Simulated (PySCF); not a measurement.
Job file and geometry (Å, from PBE0-D3(BJ)/def2-SVP) of an NMR shielding run on In(AsMe3)H3, C$_{3}$H$_{12}$AsIn, GIAO KT2/pcSseg-1 In:def2-TZVP NMR shielding, core potentials past Kr, else non-relativistic, gas phase in PySCF 2.14.0, density-fitted response routines; density fitting, a coarse starting grid and PySCF grid level 2 are the driver's defaults:

```
$ OMP_NUM_THREADS=1 python probes_run.py task.json out

{"job": {"kind": "nmr", "xc": "KT2", "basis": {"default": "pcSseg-1", "In": "def2-TZVP"}, "pop": false}, "charge": 0, "multiplicity": 1}
In     0.028173     0.013133    -2.789922
As    -0.011013    -0.006115     0.002913
C      0.710989     1.574909     0.871344
C     -1.742199    -0.168672     0.871391
C      0.993716    -1.421166     0.876559
H      0.660163     1.483679     1.966022
H      0.137101     2.453839     0.546246
H      1.756433     1.708303     0.559990
H     -2.379262     0.671810     0.562423
H     -2.218836    -1.104206     0.546852
H     -1.635119    -0.168235     1.965876
H      0.599762    -2.394280     0.551926
H      2.046514    -1.352706     0.569380
H      0.921139    -1.338813     1.970711
H      1.763950    -0.011789    -2.961151
H     -0.805681     1.528654    -3.009611
H     -0.854361    -1.468955    -3.040679
```

Question: What does the program print?

Answer: 
```
coarse grid: 60624 points
cycle   1  E = -2557.9927727598  dE = -3.201e+01  |g| = 2.438e+00  |ddm| = 4.392e+01
cycle   2  E = -2513.4336681774  dE =  4.456e+01  |g| = 7.728e+00  |ddm| = 3.467e+01
cycle   3  E = -2558.7314475821  dE = -4.530e+01  |g| = 1.466e+00  |ddm| = 3.393e+01
cycle   4  E = -2559.1439441773  dE = -4.125e-01  |g| = 1.144e+00  |ddm| = 2.216e+00
cycle   5  E = -2559.4496076433  dE = -3.057e-01  |g| = 1.714e-01  |ddm| = 1.208e+00
cycle   6  E = -2559.4519836504  dE = -2.376e-03  |g| = 1.108e-01  |ddm| = 3.507e-01
cycle   7  E = -2559.4552917547  dE = -3.308e-03  |g| = 4.252e-02  |ddm| = 1.841e-01
cycle   8  E = -2559.4556566550  dE = -3.649e-04  |g| = 9.517e-03  |ddm| = 5.658e-02
cycle   9  E = -2559.4556712725  dE = -1.462e-05  |g| = 2.821e-03  |ddm| = 1.455e-02
cycle  10  E = -2559.4556727851  dE = -1.513e-06  |g| = 6.671e-04  |ddm| = 4.722e-03
final grid: 125208 points
cycle  11  E = -2559.4556274401  dE =  7.719e-08  |g| = 1.009e-03  |ddm| = 3.087e-03
cycle  12  E = -2559.4556269033  dE =  5.367e-07  |g| = 1.705e-03  |ddm| = 2.732e-03
cycle  13  E = -2559.4556277151  dE = -8.118e-07  |g| = 1.682e-04  |ddm| = 1.751e-03
cycle  14  E = -2559.4556277227  dE = -7.622e-09  |g| = 1.580e-05  |ddm| = 1.880e-04
cycle  15  E = -2559.4556277228  dE = -4.820e-11  |g| = 3.307e-06  |ddm| = 2.532e-05
converged SCF energy = -2559.4556277228

GIAO shielding tensors (ppm)
atom      isotropic    diamagn.    paramagn.     s11        s22        s33       span
  0 In         nan         nan         nan        nan        nan        nan        nan
  1 As    1381.105    2884.510   -1503.404   1348.493   1395.859   1398.964     50.471
  2 C      168.965     252.204     -83.239    158.158    160.406    188.331     30.174
  3 C      168.880     252.170     -83.290    157.841    160.468    188.330     30.489
  4 C      168.932     252.200     -83.267    157.834    160.629    188.334     30.500
  5 H       30.261      31.126      -0.865     25.191     27.325     38.267     13.076
  6 H       29.950      30.935      -0.985     24.790     27.372     37.689     12.899
  7 H       29.948      30.938      -0.989     24.813     27.367     37.665     12.852
  8 H       29.947      30.885      -0.937     24.814     27.318     37.709     12.895
  9 H       29.939      30.881      -0.942     24.767     27.339     37.711     12.944
 10 H       30.259      31.105      -0.846     25.199     27.340     38.236     13.036
 11 H       29.937      30.891      -0.954     24.795     27.324     37.692     12.897
 12 H       29.955      30.941      -0.986     24.793     27.377     37.693     12.900
 13 H       30.263      31.120      -0.858     25.198     27.336     38.254     13.056
 14 H       26.515      28.077      -1.561     18.231     22.146     39.169     20.938
 15 H       26.516      28.058      -1.542     18.243     22.076     39.229     20.986
 16 H       26.517      28.047      -1.529     18.245     22.039     39.268     21.022
```

Question: Turn these shieldings into chemical shifts. Scale: $^{75}$As (σ = 1919.92 ppm) vs AsH3; $^{13}$C (σ = 183.22 ppm), $^{1}$H (σ = 31.18 ppm) against TMS (reference shieldings calculated alike).

Answer: Averaging equivalent atoms: As 1: 539; C 2/3/4: 14.3; H 14/15/16: 4.66; H 5/6/7/8/9/10/11/12/13: 1.13 ppm. No reference was computed at this level for In. 

In is described by an effective core potential, so it has no shielding of its own here; spin–orbit effects on the atoms bonded to it, which can be large, are absent, and the values of these neighbours are rough. Relativistic effects, spin–orbit coupling among them, are left out; they matter for As and for the light atoms bonded to it.

Size and cost of the density-fitted run: 202 basis functions, 48 s wall time on 1 thread of an Arm Neoverse V1, shared host; peak memory 1.1 GiB.
